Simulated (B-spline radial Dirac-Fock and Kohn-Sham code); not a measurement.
## Ra⁺: non-radiative channels of the L1 vacancy

System: radium as Ra⁺ in the configuration [Rn] 7s1.

Level of theory: a relativistic independent-particle model: LDA orbitals of the hole state, radiative multipoles to third order, Auger rates from the Coulomb interaction with a continuum orbital, Dirac-Fock energies; a B-spline atomic structure program. Kinetic energies are configuration averages from the vacuum level; the two-hole energies are estimated from single-hole states.

```tsv
transition	kinetic energy (eV)	width (meV)	share (%)
L1-L2N4	52.06	78.5	0.6
L1-L2N5	85.82	95.1	0.7
L1-L3M4	400.6	3440	25.6
L1-L2N6	413.7	203	1.5
L1-L2N7	422.3	271	2.0
L1-L2O1	457.6	73.9	0.6
L1-L3M5	553.3	4300	32.1
L1-L3N1	2513.7	252	1.9
L1-L3N2	2663.0	102	0.8
L1-L3N3	2848.3	130	1.0
L1-L3N4	3090.5	483	3.6
L1-L3N5	3126.3	579	4.3
L1-L3N6	3452.6	351	2.6
L1-L3N7	3461.2	428	3.2
L1-L3O4	3687.2	80.8	0.6
L1-L3O5	3693.5	94.9	0.7
L1-M1M1	9477.5	74.5	0.6
L1-M1M2	9829.9	155	1.2
L1-M1M3	10533.8	235	1.8
L1-M1M4	11058.6	177	1.3
L1-M1M5	11203.0	218	1.6
L1-M2M5	11536.2	84.5	0.6
L1-M4M5	12771.3	302	2.3
L1-M5M5	12917.5	79.1	0.6
```

Coster-Kronig rates are the weakest part of this model and often come out 1.5 to 2.5 times too large. The listed channels hold 92 % of the non-radiative rate. Summed by principal shells, of 13.4 eV in all: LLM 57.7 %, LLN 22.1 %, LMM 10.3 %, LMN 4.4 %, LLO 3.6 %, LMO 0.8 %.

Values without a named source are computed, but for edge energies of neutral atoms, which are taken from tables.
